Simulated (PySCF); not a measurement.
Precursor series Zn OCH3-N(CH3)2. Gas-phase values, no solvent. One relaxed conformer stands for each flexible species; it need not be the lowest.

Method: B3LYP-D3(BJ)/def2-TZVP // r2SCAN-D4/def2-SVP in PySCF. All candidates: neutral, multiplicity 1. B3LYP has the VWN-RPA correlation part, as in Gaussian. 

LUMO: -0.91 eV
HOMO–LUMO gap: 4.84 eV
HOMO: -5.75 eV

Which member has these values?
A) [Zn(OCH3)(N(CH3)2)]
B) [Zn(OCH3)2]
C) [Zn(N(CH3)2)2]

A, [Zn(OCH3)(N(CH3)2)]. The others give [Zn(OCH3)2]: -1.32 eV, 5.92 eV, -7.25 eV; [Zn(N(CH3)2)2]: -0.47 eV, 5.06 eV, -5.53 eV
